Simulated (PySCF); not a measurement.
In(H)2(F)(SH2) (FH₄InS), SMILES S.[InH2][F] (of its parts, which are bonded in the computed structure), neutral, multiplicity 1.

Geometry: B3LYP-D3(BJ)/def2-SVP. A frequency run showed that this geometry is not a minimum. The def2 effective core potentials stand for the cores of In; spin–orbit coupling is left out.

The numbers are results of PySCF with B3LYP-D3(BJ)/def2-SVP, not measurements.

Frequencies are harmonic and unscaled.

Computed normal modes with their intensities:
| mode | ν (cm⁻¹) | IR (km/mol) | Raman (Å⁴/amu) | depolarisation | moving atoms (share of kinetic energy) |
|---|---|---|---|---|---|
| 1 | 194i | 22.1 | 0.5 | 0.75 | H 95 % |
| 2 | 85 | 23.8 | 0.7 | 0.74 | F 68 %, S 17 %, In 9 % |
| 3 | 144 | 10.6 | 0.3 | 0.07 | S 75 %, In 21 % |
| 4 | 250 | 1.7 | 11.1 | 0.75 | H 99 % |
| 5 | 399 | 34.7 | 16.5 | 0.75 | H 94 % |
| 6 | 420 | 47.4 | 8.2 | 0.71 | H 91 % |
| 7 | 452 | 21.6 | 18.7 | 0.75 | H 94 % |
| 8 | 550 | 128.9 | 3.9 | 0.07 | F 62 %, H 24 %, In 15 % |
| 9 | 561 | 202.6 | 10.4 | 0.57 | H 97 % |
| 10 | 591 | 34.2 | 15.7 | 0.69 | H 76 %, F 23 % |
| 11 | 1172 | 1.0 | 15.0 | 0.71 | H 97 % |
| 12 | 1794 | 45.2 | 327.3 | 0.15 | H 100 % |
| 13 | 1805 | 273.1 | 51.8 | 0.75 | H 99 % |
| 14 | 2676 | 8.8 | 101.1 | 0.08 | H 97 % |
| 15 | 2688 | 5.9 | 65.2 | 0.75 | H 97 % |
